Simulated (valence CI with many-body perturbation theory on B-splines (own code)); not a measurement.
The numbers below are computed, except where a source is named.
Level structure of Ts³⁵⁺

Level of theory: configuration interaction combined with many-body perturbation theory (CI+MBPT): four valence electrons over a frozen Dirac-Fock core [Xe] 4f14 5d10, radial functions for each j: 8 s, 8 p, 9 d, 9 f, 6 g, 3 h, 2 i, with the one-electron correlation potential Σ1, the two-electron term Σ2, the three-electron term Σ3, Breit, model QED; selected CI, second order for the rest, scaled by the run's own slope (own B-spline code, finite nucleus).

No measured spectrum was set against this ion. As an estimate, large intervals hold to a few tenths of a per cent, small ones and those within an open d or f shell to about a per cent. Core correlation moves these levels by up to 15000 cm⁻¹, and in measured spectra 5 to 20 % of such shifts remained as error; rates that hang on mixing are uncertain with them. The start configuration was taken from a lighter ion of the sequence.

Levels 46 to 65 of 65, with energies above the lowest level, (5f5/2^4) J=4. "Leading %" is the weight of the configuration and term that name the level; weights of strongly mixed levels are sums over their largest components and can fall short. In the jj column 3d3/2^4 stands for four electrons in 3d with j = 3/2.

```csv
No.,Configuration,Term,J,E (cm⁻¹),Leading %,Second component,g,Leading jj
46,5f³6s,³F°,3,221160,26,22 % 5f³6s ⁵G°,1.045,5f5/2^3 6s (94 %)
47,5f⁴,¹I,6,222000,31,29 % 5f⁴ ³H,1.069,5f5/2^2 5f7/2^2 (92 %)
48,5f⁴,¹N,10,229240,55,45 % 5f⁴ ³M,1.041,5f5/2^2 5f7/2^2 (97 %)
49,5f⁴,³H,4,229400,39,29 % 5f⁴ ³F,1.097,5f5/2^2 5f7/2^2 (98 %)
50,5f⁴,³I,5,232760,30,20 % 5f⁴ ³H,1.055,5f5/2^2 5f7/2^2 (85 %)
51,5f⁴,³K,6,233440,39,29 % 5f⁴ ⁵G,1.073,5f5/2^2 5f7/2^2 (95 %)
52,5f⁴,⁵D,2,237240,47,19 % 5f⁴ ³F,1.221,5f5/2^2 5f7/2^2 (92 %)
53,5f⁴,³H,5,238470,42,20 % 5f⁴ ³G,1.096,5f5/2^2 5f7/2^2 (90 %)
54,5f⁴,³F,3,240470,36,33 % 5f⁴ ⁵D,1.174,5f5/2^2 5f7/2^2 (91 %)
55,5f⁴,³G,4,240790,52,24 % 5f⁴ ³H,0.998,5f5/2^2 5f7/2^2 (96 %)
56,5f⁴,³G,3,241290,46,25 % 5f⁴ ³F,0.972,5f5/2^2 5f7/2^2 (92 %)
57,5f⁴,⁵D,0,246360,55,26 % 5f⁴ ¹S,,5f5/2^2 5f7/2^2 (94 %)
58,5f⁴,¹L,8,246540,52,44 % 5f⁴ ³K,1.049,5f5/2^2 5f7/2^2 (99 %)
59,5f⁴,³K,7,250380,56,40 % 5f⁴ ³I,1.065,5f5/2^2 5f7/2^2 (98 %)
60,5f³6s,⁵I°,6,254990,68,16 % 5f³6s ³I°,1.069,5f5/2^2 5f7/2 6s (97 %)
61,5f³6s,⁵I°,5,256160,60,14 % 5f³6s ³I°,0.940,5f5/2^2 5f7/2 6s (95 %)
62,5f⁴,³H,5,260150,43,21 % 5f⁴ ³G,1.024,5f5/2^2 5f7/2^2 (90 %)
63,5f⁴,³G,3,260220,32,28 % 5f⁴ ³F,1.036,5f5/2^2 5f7/2^2 (92 %)
64,5f⁴,¹I,6,263170,45,31 % 5f⁴ ³I,1.034,5f5/2^2 5f7/2^2 (94 %)
65,5f⁴,³G,4,265280,32,26 % 5f⁴ ³F,1.045,5f5/2^2 5f7/2^2 (92 %)
```

Where two levels of one J and parity lie close, their mixing, g and order are uncertain.

The run behind this took 5.6 min (wall time) on one thread of Intel Xeon at 2.3 GHz. The host was shared with other jobs.
